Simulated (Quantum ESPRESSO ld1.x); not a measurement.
The numbers below are computed, except where a source is named.
All-electron atom: W III in [Kr] 4d10 4f14 5s2 5p5.75 5d4 6p0.25 (fractional occupations, a model configuration).

Code: ld1.x of Quantum ESPRESSO 7.5. Model: scalar-relativistic Kohn-Sham, exchange-only LDA, spin-polarised, spherical densities, point nucleus; open shells are filled with parallel spins first.

Energy parts (eV):
total: -438765.7
kinetic: 483598.4
electron-nucleus: -1084263.3
Hartree: 170206.8
exchange: -8307.6

Orbitals (lengths in bohr, moments of r in powers of bohr; <r^-3> diverges for s and p1/2):
orbital  occ.  eigenvalue (eV)   <1/r>  <r^-3>
1s up       1         -69454.8   87.05       -
1s down     1         -69454.8   87.05       -
2s up       1         -12002.0   20.35       -
2s down     1         -12001.8   20.35       -
2p up       3         -10501.8   18.44   19740
2p down     3         -10501.7   18.44   19740
3s up       1         -2775.92   7.533       -
3s down     1         -2775.84   7.533       -
3p up       3         -2331.78   6.956    4400
3p down     3         -2331.69   6.956    4400
3d up       5         -1820.15   6.575   565.6
3d down     5         -1820.01   6.575   565.6
4s up       1         -584.857   3.205       -
4s down     1         -584.665   3.205       -
4p up       3         -439.131   2.911    1025
4p down     3         -438.930   2.911    1025
4d up       5         -254.467   2.589   112.6
4d down     5         -254.208   2.590   112.7
4f up       7         -49.8357   2.079   19.01
4f down     7         -49.2760   2.091   19.21
5s up       1         -96.4131   1.252       -
5s down     1         -94.2253   1.264       -
5p up       3         -60.6727   1.051   147.5
5p down  2.75         -57.8268   1.066   153.0
5d up       4         -21.3274  0.6948   7.782
5d down     0         -17.4374  0.7064   8.241
6p up    0.25         -13.7081  0.3719   18.37
6p down     0         -10.4979  0.3385   14.18

The highest occupied level is 6p up at -13.708 eV. The configuration is held as typed, so some empty levels lie below it. Spin moment in Bohr magnetons: 4.5.

Cost: the calculation behind this needed 0.88 s of wall time on one thread (processor not recorded).
